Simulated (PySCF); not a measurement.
PySCF job for C₃H₈GeSi, SMILES C#C[CH2][GeH2][SiH3], ωB97X/def2-TZVP. Geometry optimised at r2SCAN-D4/def2-SVP. The structure was generated by enumeration, and PubChem lists no compound with its InChIKey, so it may never have been made. The values are those of a single conformer.

```python
import numpy as np
from pyscf import gto, scf, dft, lo
from pyscf.data import radii
from pyscf.prop.polarizability import rks as pol

mol = gto.M(
    atom='''
    C     2.42664573    1.66492401    0.55339585
    C     1.95887121    0.80649919   -0.17125075
    C     1.33831631   -0.21453230   -0.98622431
    Ge   -0.31252182   -0.90033448   -0.11194565
    Si   -1.67448751    0.94704821    0.51649857
    H     2.85744227    2.42340450    1.17980783
    H     1.05636187    0.18535296   -1.97538160
    H     2.02176656   -1.06355634   -1.15796541
    H     0.10765410   -1.73352977    1.11100663
    H    -1.02831039   -1.83029794   -1.11160592
    H    -3.04487579    0.47378259    0.88112595
    H    -1.08325750    1.66264782    1.68462363
    H    -1.78625751    1.89287913   -0.63585535
    ''',
    basis='def2-TZVP',
    charge=0,
    spin=0,
    max_memory=1600,
    verbose=4,
)
mf = dft.RKS(mol, xc='wb97x').density_fit(auxbasis='def2-universal-jkfit')
mf.grids.level = 3
mf.conv_tol = 1e-10
mf.max_cycle = 100
mf.kernel()
mf.analyze()

# [left out here: the lines that compute and print the populations, bond orders and multipoles]
```

Log of the run:

```
PySCF version 2.14.0

[INPUT] verbose = 4
[INPUT] num. atoms = 13
[INPUT] num. electrons = 72
[INPUT] charge = 0
[INPUT] spin (= nelec alpha-beta = 2S) = 0
[INPUT] symmetry False subgroup None
[INPUT] Mole.unit = angstrom
[INPUT] Symbol           X                Y                Z      unit          X                Y                Z       unit  Magmom
[INPUT]  1 C      2.426645730000   1.664924010000   0.553395850000 AA    4.585695831045   3.146250397113   1.045766594971 Bohr   0.0
[INPUT]  2 C      1.958871210000   0.806499190000  -0.171250750000 AA    3.701730100195   1.524062588784  -0.323617016126 Bohr   0.0
[INPUT]  3 C      1.338316310000  -0.214532300000  -0.986224310000 AA    2.529051293939  -0.405407291873  -1.863693843288 Bohr   0.0
[INPUT]  4 Ge    -0.312521820000  -0.900334480000  -0.111945650000 AA   -0.590580647751  -1.701385587703  -0.211546619336 Bohr   0.0
[INPUT]  5 Si    -1.674487510000   0.947048210000   0.516498570000 AA   -3.164322792905   1.789661743660   0.976040841029 Bohr   0.0
[INPUT]  6 H      2.857442270000   2.423404500000   1.179807830000 AA    5.399783307055   4.579570794039   2.229513678317 Bohr   0.0
[INPUT]  7 H      1.056361870000   0.185352960000  -1.975381600000 AA    1.996234622733   0.350266330777  -3.732930215505 Bohr   0.0
[INPUT]  8 H      2.021766560000  -1.063556340000  -1.157965410000 AA    3.820585086204  -2.009830200645  -2.188237486620 Bohr   0.0
[INPUT]  9 H      0.107654100000  -1.733529770000   1.111006630000 AA    0.203436765187  -3.275896494080   2.099498253276 Bohr   0.0
[INPUT] 10 H     -1.028310390000  -1.830297940000  -1.111605920000 AA   -1.943225008145  -3.458761832956  -2.100630747245 Bohr   0.0
[INPUT] 11 H     -3.044875790000   0.473782590000   0.881125950000 AA   -5.753981326419   0.895319337687   1.665086726747 Bohr   0.0
[INPUT] 12 H     -1.083257500000   1.662647820000   1.684623630000 AA   -2.047059997381   3.141949021405   3.183477283671 Bohr   0.0
[...]
MO #207 energy= 4.23801376533519   occ= 0
MO #208 energy= 4.31703242331157   occ= 0
MO #209 energy= 4.4735757577557    occ= 0
MO #210 energy= 4.49025561989618   occ= 0
MO #211 energy= 4.52203929673457   occ= 0
MO #212 energy= 4.55366449188687   occ= 0
MO #213 energy= 4.88105631398106   occ= 0
MO #214 energy= 4.9213168124723    occ= 0
MO #215 energy= 5.04792953598515   occ= 0
MO #216 energy= 5.05699951866039   occ= 0
MO #217 energy= 5.14960562336925   occ= 0
MO #218 energy= 5.56810817134918   occ= 0
MO #219 energy= 6.02843193233191   occ= 0
MO #220 energy= 6.27169810930056   occ= 0
MO #221 energy= 6.29628115287794   occ= 0
MO #222 energy= 6.46972195286216   occ= 0
MO #223 energy= 10.6253388986716   occ= 0
MO #224 energy= 22.4492268867704   occ= 0
MO #225 energy= 22.5452812140254   occ= 0
MO #226 energy= 23.4644795831127   occ= 0
 ** Mulliken pop on meta-lowdin orthogonal AOs  **
 ** Mulliken pop  **
pop of  0 C 1s            1.99991
pop of  0 C 2s            1.00270
pop of  0 C 3s            0.00496
pop of  0 C 4s            0.00065
pop of  0 C 5s            0.00017
pop of  0 C 2px           1.05716
pop of  0 C 2py           1.08178
pop of  0 C 2pz           1.07667
pop of  0 C 3px           0.00226
pop of  0 C 3py           0.00297
pop of  0 C 3pz           0.00266
pop of  0 C 4px           0.00106
pop of  0 C 4py           0.00118
pop of  0 C 4pz           0.00100
pop of  0 C 3dxy          0.00087
pop of  0 C 3dyz          0.00171
pop of  0 C 3dz^2         0.00036
pop of  0 C 3dxz          0.00064
pop of  0 C 3dx2-y2       0.00058
pop of  0 C 4dxy          0.00012
pop of  0 C 4dyz          0.00009
pop of  0 C 4dz^2         0.00018
pop of  0 C 4dxz          0.00009
pop of  0 C 4dx2-y2       0.00013
pop of  0 C 4f-3          0.00014
pop of  0 C 4f-2          0.00129
pop of  0 C 4f-1          0.00051
pop of  0 C 4f+0          0.00047
pop of  0 C 4f+1          0.00016
pop of  0 C 4f+2          0.00061
pop of  0 C 4f+3          0.00058
pop of  1 C 1s            1.99991
pop of  1 C 2s            0.95602
pop of  1 C 3s            0.00477
pop of  1 C 4s            0.00067
pop of  1 C 5s            0.00022
pop of  1 C 2px           0.99796
pop of  1 C 2py           1.03382
pop of  1 C 2pz           1.01589
pop of  1 C 3px           0.00240
pop of  1 C 3py           0.00307
pop of  1 C 3pz           0.00303
pop of  1 C 4px           0.00052
pop of  1 C 4py           0.00069
pop of  1 C 4pz           0.00070
pop of  1 C 3dxy          0.00119
pop of  1 C 3dyz          0.00154
pop of  1 C 3dz^2         0.00074
pop of  1 C 3dxz          0.00063
pop of  1 C 3dx2-y2       0.00044
pop of  1 C 4dxy          0.00011
pop of  1 C 4dyz          0.00012
pop of  1 C 4dz^2         0.00019
pop of  1 C 4dxz          0.00015
pop of  1 C 4dx2-y2       0.00027
pop of  1 C 4f-3          0.00021
pop of  1 C 4f-2          0.00110
pop of  1 C 4f-1          0.00048
pop of  1 C 4f+0          0.00042
pop of  1 C 4f+1          0.00018
pop of  1 C 4f+2          0.00055
pop of  1 C 4f+3          0.00054
pop of  2 C 1s            1.99991
pop of  2 C 2s            1.02027
pop of  2 C 3s            0.00164
pop of  2 C 4s            0.00206
pop of  2 C 5s            0.00018
pop of  2 C 2px           1.15622
pop of  2 C 2py           1.08948
pop of  2 C 2pz           1.11145
pop of  2 C 3px           0.00172
pop of  2 C 3py           0.00207
pop of  2 C 3pz           0.00214
pop of  2 C 4px           0.00082
pop of  2 C 4py           0.00112
pop of  2 C 4pz           0.00079
pop of  2 C 3dxy          0.00107
pop of  2 C 3dyz          0.00144
pop of  2 C 3dz^2         0.00068
pop of  2 C 3dxz          0.00095
pop of  2 C 3dx2-y2       0.00050
pop of  2 C 4dxy          0.00031
pop of  2 C 4dyz          0.00010
pop of  2 C 4dz^2         0.00026
pop of  2 C 4dxz          0.00012
pop of  2 C 4dx2-y2       0.00013
pop of  2 C 4f-3          0.00012
pop of  2 C 4f-2          0.00052
pop of  2 C 4f-1          0.00047
pop of  2 C 4f+0          0.00019
pop of  2 C 4f+1          0.00014
pop of  2 C 4f+2          0.00005
pop of  2 C 4f+3          0.00034
pop of  3 Ge 1s           1.99998
pop of  3 Ge 2s           1.99968
pop of  3 Ge 3s           1.99902
pop of  3 Ge 4s           1.14222
pop of  3 Ge 5s           0.00187
pop of  3 Ge 6s           0.00113
pop of  3 Ge 2px          1.99995
pop of  3 Ge 2py          1.99995
pop of  3 Ge 2pz          1.99995
pop of  3 Ge 3px          1.99980
pop of  3 Ge 3py          1.99981
pop of  3 Ge 3pz          1.99982
pop of  3 Ge 4px          0.76857
pop of  3 Ge 4py          0.87676
pop of  3 Ge 4pz          0.84875
pop of  3 Ge 5px          0.00627
pop of  3 Ge 5py          0.00642
pop of  3 Ge 5pz          0.00579
pop of  3 Ge 6px          0.00018
pop of  3 Ge 6py          0.00020
pop of  3 Ge 6pz          0.00015
pop of  3 Ge 3dxy         1.99907
pop of  3 Ge 3dyz         1.99887
pop of  3 Ge 3dz^2        1.99925
pop of  3 Ge 3dxz         1.99904
pop of  3 Ge 3dx2-y2      1.99920
pop of  3 Ge 4dxy         0.00384
pop of  3 Ge 4dyz         0.00406
pop of  3 Ge 4dz^2        0.00223
pop of  3 Ge 4dxz         0.00296
pop of  3 Ge 4dx2-y2      0.00099
pop of  3 Ge 5dxy         0.00201
pop of  3 Ge 5dyz         0.00116
pop of  3 Ge 5dz^2        0.00134
pop of  3 Ge 5dxz         0.00103
pop of  3 Ge 5dx2-y2      0.00041
pop of  3 Ge 6dxy         0.00049
pop of  3 Ge 6dyz         0.00055
pop of  3 Ge 6dz^2        0.00036
pop of  3 Ge 6dxz         0.00045
pop of  3 Ge 6dx2-y2      0.00037
pop of  3 Ge 4f-3         0.00017
pop of  3 Ge 4f-2         0.00096
pop of  3 Ge 4f-1         0.00054
pop of  3 Ge 4f+0         0.00015
pop of  3 Ge 4f+1         0.00008
pop of  3 Ge 4f+2         0.00016
pop of  3 Ge 4f+3         0.00037
pop of  4 Si 1s           1.99999
pop of  4 Si 2s           1.99969
pop of  4 Si 3s           1.09814
pop of  4 Si 4s           0.00241
pop of  4 Si 5s           0.00017
pop of  4 Si 2px          1.99986
pop of  4 Si 2py          1.99986
pop of  4 Si 2pz          1.99986
pop of  4 Si 3px          0.85350
pop of  4 Si 3py          0.86689
pop of  4 Si 3pz          0.85110
pop of  4 Si 4px          0.00785
pop of  4 Si 4py          0.00914
pop of  4 Si 4pz          0.00859
pop of  4 Si 5px          0.00045
pop of  4 Si 5py          0.00025
pop of  4 Si 5pz          0.00039
pop of  4 Si 6px          0.00004
pop of  4 Si 6py          0.00003
pop of  4 Si 6pz          0.00004
pop of  4 Si 3dxy         0.00927
pop of  4 Si 3dyz         0.00834
pop of  4 Si 3dz^2        0.00649
pop of  4 Si 3dxz         0.00463
pop of  4 Si 3dx2-y2      0.00305
pop of  4 Si 4dxy         0.00073
pop of  4 Si 4dyz         0.00230
pop of  4 Si 4dz^2        0.00076
pop of  4 Si 4dxz         0.00074
pop of  4 Si 4dx2-y2      0.00170
pop of  4 Si 4f-3         0.00034
pop of  4 Si 4f-2         0.00056
pop of  4 Si 4f-1         0.00085
pop of  4 Si 4f+0         0.00003
pop of  4 Si 4f+1         0.00015
pop of  4 Si 4f+2         0.00027
pop of  4 Si 4f+3         0.00036
pop of  5 H 1s            0.81781
pop of  5 H 2s            0.00693
pop of  5 H 3s            0.00376
pop of  5 H 2px           0.00026
pop of  5 H 2py           0.00061
pop of  5 H 2pz           0.00045
pop of  6 H 1s            0.85233
pop of  6 H 2s            0.00427
pop of  6 H 3s            0.00241
pop of  6 H 2px           0.00013
pop of  6 H 2py           0.00015
pop of  6 H 2pz           0.00068
pop of  7 H 1s            0.85006
pop of  7 H 2s            0.00440
pop of  7 H 3s            0.00241
pop of  7 H 2px           0.00038
pop of  7 H 2py           0.00047
pop of  7 H 2pz           0.00009
pop of  8 H 1s            1.05576
pop of  8 H 2s            0.00258
pop of  8 H 3s            0.00032
pop of  8 H 2px           0.00024
pop of  8 H 2py           0.00069
pop of  8 H 2pz           0.00151
pop of  9 H 1s            1.06236
pop of  9 H 2s            0.00243
pop of  9 H 3s            0.00036
pop of  9 H 2px           0.00053
pop of  9 H 2py           0.00089
pop of  9 H 2pz           0.00101
pop of  10 H 1s           1.07529
pop of  10 H 2s           0.00257
pop of  10 H 3s           0.00047
pop of  10 H 2px          0.00332
pop of  10 H 2py          0.00037
pop of  10 H 2pz          0.00028
pop of  11 H 1s           1.06762
pop of  11 H 2s           0.00269
pop of  11 H 3s           0.00043
pop of  11 H 2px          0.00068
pop of  11 H 2py          0.00097
pop of  11 H 2pz          0.00240
pop of  12 H 1s           1.07507
pop of  12 H 2s           0.00250
pop of  12 H 3s           0.00048
pop of  12 H 2px          0.00006
pop of  12 H 2py          0.00167
pop of  12 H 2pz          0.00225
 [note: PySCF takes these on meta-Lowdin orbitals]
 ** Mulliken atomic charges  **
charge of    0C =     -0.24369
charge of    1C =     -0.02854
charge of    2C =     -0.39725
charge of    3Ge =      0.32364
charge of    4Si =      0.26120
charge of    5H =      0.17019
charge of    6H =      0.14002
charge of    7H =      0.14219
charge of    8H =     -0.06109
charge of    9H =     -0.06757
charge of   10H =     -0.08229
charge of   11H =     -0.07479
charge of   12H =     -0.08202
Dipole moment(X, Y, Z, Debye): -0.15073, -0.34014, -0.42132
Mulliken charges [-0.107  -0.1733 -0.4088  0.1386  0.0502  0.207   0.1654  0.1652  0.0179
  0.0115 -0.0255 -0.0168 -0.0244] spin [0. 0. 0. 0. 0. 0. 0. 0. 0. 0. 0. 0. 0.]
lowdin charges [-0.1199 -0.1592 -0.4011  0.3395  0.0985  0.1294  0.1573  0.1565 -0.0472
 -0.0503 -0.0366 -0.0323 -0.0346] spin [0. 0. 0. 0. 0. 0. 0. 0. 0. 0. 0. 0. 0.]
meta_lowdin charges [-0.2437 -0.0285 -0.3972  0.3236  0.2612  0.1702  0.14    0.1422 -0.0611
 -0.0676 -0.0823 -0.0748 -0.082 ] spin [0. 0. 0. 0. 0. 0. 0. 0. 0. 0. 0. 0. 0.]
IAO charges [-0.2698 -0.0226 -0.5064  0.4177  0.354   0.1987  0.1692  0.1715 -0.0872
 -0.0943 -0.1123 -0.1054 -0.113 ] spin [0. 0. 0. 0. 0. 0. 0. 0. 0. 0. 0. 0. 0.]
bond order C1-C2: Mayer 2.865, Wiberg (Lowdin) 2.946
bond order C1-C3: Mayer -0.008, Wiberg (Lowdin) 0.269
bond order C2-C3: Mayer 0.972, Wiberg (Lowdin) 1.379
bond order C2-Ge4: Mayer 0.009, Wiberg (Lowdin) 0.178
bond order C3-Ge4: Mayer 0.884, Wiberg (Lowdin) 1.037
bond order Ge4-Si5: Mayer 0.964, Wiberg (Lowdin) 1.145
bond order C1-H6: Mayer 0.927, Wiberg (Lowdin) 0.918
bond order C2-H6: Mayer 0.035, Wiberg (Lowdin) 0.124
bond order C3-H7: Mayer 0.952, Wiberg (Lowdin) 0.833
bond order C3-H8: Mayer 0.956, Wiberg (Lowdin) 0.835
bond order Ge4-H9: Mayer 0.957, Wiberg (Lowdin) 0.926
bond order Ge4-H10: Mayer 0.958, Wiberg (Lowdin) 0.923
bond order Si5-H11: Mayer 0.962, Wiberg (Lowdin) 0.964
bond order Si5-H12: Mayer 0.955, Wiberg (Lowdin) 0.963
bond order Si5-H13: Mayer 0.952, Wiberg (Lowdin) 0.961
dipole / D [-0.1507 -0.3401 -0.4213] traceless quadrupole (Buckingham) / D A [[-2.6564  0.5767  0.8962]
 [ 0.5767  0.7314  3.3994]
 [ 0.8962  3.3994  1.925 ]]
ESP charges [-0.5784  0.1861 -0.4221  0.3236  0.0569  0.341   0.1678  0.172  -0.072
 -0.0928 -0.0432 -0.0162 -0.0227]
Isotropic polarizability 93.0074298711
Polarizability anisotropy 15.8823764142
 [note: both in bohr^3. PySCF takes this anisotropy from the diagonal elements alone, so it depends on the molecule's orientation; the off-diagonal elements here (xy 6.10, xz 1.14, yz 11.60) make the true, rotation-invariant anisotropy considerably larger]
```

The run converged.

Cost: around 110 core-seconds (rough).
